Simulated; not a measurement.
Spin states of [InCl2]+ ([Cl][In+][Cl]). Each multiplicity (1, 3) was relaxed separately from this start (or a copy with other small noise):

```xyz
3

In    -0.0042     0.0003    -0.0023
Cl     1.6203     0.3941    -1.5717
Cl    -1.6161    -0.3944     1.5740
```

Charge 1. Energies are electronic, without zero-point terms. Only these multiplicities were tried. The multiplicity alone is fixed; the spatial state is the one that the search reached.

Give the order of the spin states from B3LYP (VWN5)/def2-TZVP with def2 ECPs (unrestricted).

Singlet < triplet. The singlet lies lowest; the triplet follows 49.5 kcal/mol above it.

| state | ΔE (kcal/mol) | <S²> | point group | bonding | Hessian |
|---|---|---|---|---|---|
| singlet | 0.0 | 0.00 | D∞h | same bonds, linear | minimum |
| triplet | 49.5 | 2.01 | C2v | same bonds, bent, 70°, with the ligands Cl···Cl only 2.82 Å apart | minimum |

- singlet: distances In1–Cl2 2.226 Å, In1–Cl3 2.226 Å; angles at In1 180°.
- triplet: distances In1–Cl2 2.466 Å, In1–Cl3 2.466 Å; angles at In1 70°.

Spin–orbit coupling is left out, which matters for heavy atoms.
